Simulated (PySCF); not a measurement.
Someone meant to run BHANDHLYP/6-31+G*, TDA in PySCF on H2BF, singlet, at a GFN2-xTB geometry.

PySCF was given this input:
```python
from pyscf import gto, scf, dft, tdscf

mol = gto.Mole()
mol.atom = '''
    B    -0.11223311   -0.35087262   -0.55582512
    H    -1.21072312   -0.37883335   -0.96259657
    H     0.80493127   -0.88978735   -1.04705370
    F     0.10743971    0.33588709    0.53208621
'''
mol.basis = '6-31+g*'
mol.verbose = 4
mol.build()

mf = dft.RKS(mol)
mf.xc = 'bhandhlyp'
mf.kernel()
td = mf.TDA()
td.nstates = 5
td.analyze()
td.kernel()
```

It wrote (shortened):

```
SCF max_cycles = 50
direct_scf = True
direct_scf_tol = 1e-13
XC library pyscf.dft.libxc version 7.1.2
    S. Lehtola, C. Steigemann, M. J. T. Oliveira, and M. A. L. Marques,  SoftwareX 7, 1–5 (2018)
XC functionals = bhandhlyp
    A. D. Becke,  J. Chem. Phys. 98, 1372 (1993)
    Defined through Gaussian implementation.
radial grids:
    Treutler-Ahlrichs [JCP 102, 346 (1995); DOI:10.1063/1.469408] (M4) radial grids

becke partition: Becke, JCP 88, 2547 (1988); DOI:10.1063/1.454033
pruning grids: <function nwchem_prune>
grids dens level: 3
symmetrized grids: False
atomic radii adjust function: <function treutler_atomic_radii_adjust>
small_rho_cutoff = 0
Set gradient conv threshold to 3.16228e-05
Initial guess from minao.
tot grids = 47928
init E= -125.862175521875
  HOMO = -0.370132046472792  LUMO = -0.0566952167749202  gap/eV = 8.52905
cycle= 1 E= -125.851268493899  delta_E= 0.0109  |g|= 0.389  |ddm|= 1.47
  HOMO = -0.381410910736569  LUMO = -0.0141910819210382  gap/eV = 9.99256
cycle= 2 E= -125.847377027979  delta_E= 0.00389  |g|= 0.452  |ddm|= 0.448
  HOMO = -0.405529981522337  LUMO = -0.0118834008604205  gap/eV = 10.71167
cycle= 3 E= -125.879346576095  delta_E= -0.032  |g|= 0.019  |ddm|= 0.235
  HOMO = -0.401999177642253  LUMO = -0.00798475830262335  gap/eV = 10.72168
cycle= 4 E= -125.879441351353  delta_E= -9.48e-05  |g|= 0.0048  |ddm|= 0.0224
  HOMO = -0.403430527428223  LUMO = -0.00902987069319972  gap/eV = 10.73219
cycle= 5 E= -125.879448145996  delta_E= -6.79e-06  |g|= 0.000384  |ddm|= 0.00573
  HOMO = -0.403351347099317  LUMO = -0.00894949743610729  gap/eV = 10.73222
cycle= 6 E= -125.879448209667  delta_E= -6.37e-08  |g|= 5.28e-05  |ddm|= 0.00093
  HOMO = -0.403366834277759  LUMO = -0.00895768940396247  gap/eV = 10.73242
cycle= 7 E= -125.879448211132  delta_E= -1.46e-09  |g|= 1.11e-05  |ddm|= 0.000142
  HOMO = -0.403366650965982  LUMO = -0.00895634288069891  gap/eV = 10.73245
cycle= 8 E= -125.879448211171  delta_E= -3.98e-11  |g|= 1.15e-06  |ddm|= 1.27e-05
  HOMO = -0.403366819501218  LUMO = -0.00895644308871058  gap/eV = 10.73245
Extra cycle  E= -125.879448211172  delta_E= -7.96e-13  |g|= 5.7e-07  |ddm|= 1.95e-06
converged SCF energy = -125.879448211172
Traceback (most recent call last):
  File "input.py", line 19, in <module>
  File "site-packages/pyscf/tdscf/rhf.py", line 416, in analyze
TypeError: unsupported operand type(s) for *: 'NoneType' and 'float'
```

Task: Find the mistake and give the fix.

Result: td.analyze() was called ahead of td.kernel(). The run stops with an error: `TypeError: unsupported operand type(s) for *: 'NoneType' and 'float'`. Mend: kernel first.
```diff
 td.nstates = 5
+td.kernel()
 td.analyze()
-td.kernel()
```
The mended run converges to -125.87945 Eh.
